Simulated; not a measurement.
# Nudged elastic band run: B₉H₂N₉O

Input:

```yaml
crystal:
  lattice:
    - [7.53, 0.0, 0.0]
    - [-3.765, 6.521171, 0.0]
    - [0.0, 0.0, 12.0]
  atoms:
    - { symbol: B, position: [0.00135546, 0.01160439, 0.06034445] }
    - { symbol: "N", position: [0.22362152, 0.12271952, 0.06018351] }
    - { symbol: B, position: [0.00061882, 0.34450199, 0.06074919] }
    - { symbol: "N", position: [0.22359139, 0.45605876, 0.06317017] }
    - { symbol: B, position: [0.00125243, 0.67826331, 0.06047002] }
    - { symbol: "N", position: [0.22361897, 0.7893918, 0.0606895] }
    - { symbol: B, position: [0.33482608, 0.01176041, 0.06035503] }
    - { symbol: "N", position: [0.55693006, 0.12271322, 0.06014184] }
    - { symbol: B, position: [0.33507468, 0.34458705, 0.0608846] }
    - { symbol: "N", position: [0.55695246, 0.45604243, 0.06017136] }
    - { symbol: B, position: [0.33508589, 0.67890046, 0.06083513] }
    - { symbol: "N", position: [0.55694704, 0.78940619, 0.06029269] }
    - { symbol: B, position: [0.66808561, 0.01171851, 0.06010305] }
    - { symbol: "N", position: [0.8902293, 0.12269031, 0.05978551] }
    - { symbol: B, position: [0.6679857, 0.34485936, 0.06019508] }
    - { symbol: "N", position: [0.89024007, 0.4560431, 0.06016036] }
    - { symbol: B, position: [0.66812065, 0.67826481, 0.06040742] }
    - { symbol: "N", position: [0.89027358, 0.78939049, 0.0603798] }
    - { symbol: O, position: [0.19063218, 0.41625491, 0.33030255] }
    - { symbol: H, position: [0.2111304, 0.44957773, 0.2512845] }
    - { symbol: H, position: [0.2045191, 0.53893665, 0.36492704] }
basis:
  ecutwfc: 420.0
kpoints:
  mp_grid: { grid: [2, 2, 1] }
hamiltonian:
  xc: pbe
  dispersion: d3bj
scf:
  occupations: { method: gaussian, width: 0.02 }
  lower_state_search: "off"
neb:
  images: 5
  f_tol: 0.05
  initial_path: idpp
  max_iterations: 68
  final_atoms:
    - { symbol: B, position: [-0.0090107, -0.00808906, 0.06132823] }
    - { symbol: "N", position: [0.21202154, 0.10241842, 0.06086167] }
    - { symbol: B, position: [-0.00684998, 0.32663091, 0.06612489] }
    - { symbol: "N", position: [0.21150048, 0.43421843, 0.07453708] }
    - { symbol: B, position: [-0.00770966, 0.65876797, 0.06661356] }
    - { symbol: "N", position: [0.21050272, 0.7702599, 0.07761036] }
    - { symbol: B, position: [0.32077334, -0.01140502, 0.06889567] }
    - { symbol: "N", position: [0.54574885, 0.10195691, 0.06929813] }
    - { symbol: B, position: [0.32079553, 0.32545036, 0.06805475] }
    - { symbol: "N", position: [0.54588639, 0.43616226, 0.06862023] }
    - { symbol: B, position: [0.3061243, 0.64913333, 0.12354086] }
    - { symbol: "N", position: [0.5547845, 0.77328298, 0.10564836] }
    - { symbol: B, position: [0.66111661, -0.00149887, 0.07358298] }
    - { symbol: "N", position: [0.8788795, 0.10272329, 0.06130195] }
    - { symbol: B, position: [0.65802372, 0.32524145, 0.0661129] }
    - { symbol: "N", position: [0.87901349, 0.43575981, 0.06682444] }
    - { symbol: B, position: [0.66095563, 0.65481566, 0.07311256] }
    - { symbol: "N", position: [0.87885416, 0.76885704, 0.06131227] }
    - { symbol: O, position: [0.29191694, 0.63498684, 0.24720063] }
    - { symbol: H, position: [0.58065832, 0.78577213, 0.19139919] }
    - { symbol: H, position: [0.23738857, 0.71770944, 0.27635257] }
  order_check: true
```

Launched with:

```bash
$ dft run input.yaml --threads 1 --pin off --max-ram 3072MiB --backend cpu --events-out ev --progress --plain --runs-dir out
```

Output, in part (warnings, iteration lines):

```
NEB end point (image 0): max|allowed force component| = 1.592e-2 eV/Å (the criterion of neb.relax_end_points is 1.000e-2)
NEB end point (image 6): max|allowed force component| = 2.549e-2 eV/Å (the criterion of neb.relax_end_points is 1.000e-2)
NEB iter   1: max|band force component| = 4.210e0 eV/Å  barrier→ = 3.7629 eV  barrier← = 2.5122 eV  Δτ_max = 0.2000 Å  (51 SCF iters)
NEB iter   2: max|band force component| = 4.071e0 eV/Å  barrier→ = 2.0669 eV  barrier← = 0.8162 eV  Δτ_max = 0.2000 Å  (42 SCF iters)
NEB iter   3: max|band force component| = 1.101e1 eV/Å  barrier→ = 1.7015 eV  barrier← = 0.4508 eV  Δτ_max = 0.1030 Å  (40 SCF iters)
NEB iter   4: max|band force component| = 4.103e0 eV/Å  barrier→ = 1.5658 eV  barrier← = 0.3150 eV  Δτ_max = 0.2000 Å  (39 SCF iters)
NEB iter   5: max|band force component| = 1.406e0 eV/Å  barrier→ = 1.4401 eV  barrier← = 0.1894 eV  Δτ_max = 0.2000 Å  (39 SCF iters)
NEB iter   6: max|band force component| = 1.338e0 eV/Å  barrier→ = 1.2538 eV  barrier← = 0.0030 eV  Δτ_max = 0.2000 Å  (37 SCF iters)
NEB iter   7: max|band force component| = 1.352e0 eV/Å  barrier→ = 1.2507 eV  barrier← = 0.0000 eV  Δτ_max = 0.0997 Å  (37 SCF iters)
NEB iter   8: max|band force component| = 1.206e0 eV/Å  barrier→ = 1.2507 eV  barrier← = 0.0000 eV  Δτ_max = 0.1004 Å  (35 SCF iters)
NEB iter   9: max|band force component| = 5.134e-1 eV/Å  barrier→ = 1.2507 eV  barrier← = 0.0000 eV  Δτ_max = 0.1837 Å  (35 SCF iters)
NEB iter  10: max|band force component| = 1.374e0 eV/Å  barrier→ = 1.2507 eV  barrier← = 0.0000 eV  Δτ_max = 0.0999 Å  (34 SCF iters)
NEB iter  11: max|band force component| = 8.244e-1 eV/Å  barrier→ = 1.2507 eV  barrier← = 0.0000 eV  Δτ_max = 0.1022 Å  (34 SCF iters)
NEB iter  12: max|band force component| = 1.179e0 eV/Å  barrier→ = 0.6873 eV  barrier← = -0.5634 eV  CI = image 5  Δτ_max = 0.2000 Å  (35 SCF iters)
NEB iter  13: max|band force component| = 9.900e-1 eV/Å  barrier→ = 0.8932 eV  barrier← = -0.3576 eV  CI = image 5  Δτ_max = 0.2000 Å  (35 SCF iters)
NEB iter  14: max|band force component| = 1.322e0 eV/Å  barrier→ = 1.2864 eV  barrier← = 0.0357 eV  CI = image 5  Δτ_max = 0.2000 Å  (36 SCF iters)
NEB iter  15: max|band force component| = 1.331e0 eV/Å  barrier→ = 1.5087 eV  barrier← = 0.2580 eV  CI = image 5  Δτ_max = 0.1002 Å  (35 SCF iters)
NEB iter  16: max|band force component| = 3.085e-1 eV/Å  barrier→ = 1.4752 eV  barrier← = 0.2244 eV  CI = image 5  Δτ_max = 0.1720 Å  (33 SCF iters)
NEB iter  17: max|band force component| = 2.881e-1 eV/Å  barrier→ = 1.4776 eV  barrier← = 0.2269 eV  CI = image 5  Δτ_max = 0.0684 Å  (33 SCF iters)
NEB iter  18: max|band force component| = 4.870e-2 eV/Å  barrier→ = 1.4739 eV  barrier← = 0.2231 eV  CI = image 5  CI's point: of a kind that is not told: the force calls were inconclusive, a negative curvature could not be distinguished from the path's own, the only one lies far off the path, or fixed occupations may fill a level only in part  Δτ_max = 0.0000 Å  (351 SCF iters)
```

It converged. The profile has 2 maxima (images 2, 5) with wells between them (image 3): this band takes more than one step, which may be the mechanism or a detour left from its start path. Neighbouring images differ by up to 1.4 eV, so the band resolves the path poorly. By the program's own check the climbing image is of a kind that is not told: the force calls were inconclusive, a negative curvature could not be distinguished from the path's own, the only one lies far off the path, or fixed occupations may fill a level only in part (lowest curvatures found: -5.50 and 0.53 eV/Å²). Limits of this set-up: slab without dipole correction.

Final band (atoms are numbered from 1 in the order of the input):

```
image  path coordinate (Å)  energy (eV)  O19–H20 (Å)  B11–O19 (Å)  N12–H20 (Å)
    0                 0.00         0.00         0.97         3.66         3.45
    1                 1.32         0.01         0.97         3.38         3.16
    2                 2.63         0.02         0.97         3.25         2.62
    3                 3.95         0.00         0.97         3.39         2.27
    4                 5.26         0.03         0.97         2.97         2.22
    5                 6.58         1.47         1.34         1.64         1.22
    6                 7.24         1.25         2.00         1.49         1.04
```

The run took 11 min on 1 thread of INTEL(R) XEON(R) PLATINUM 8581C CPU @ 2.10GHz (Emerald Rapids), with other jobs on the host, peak memory 1.1 GiB.
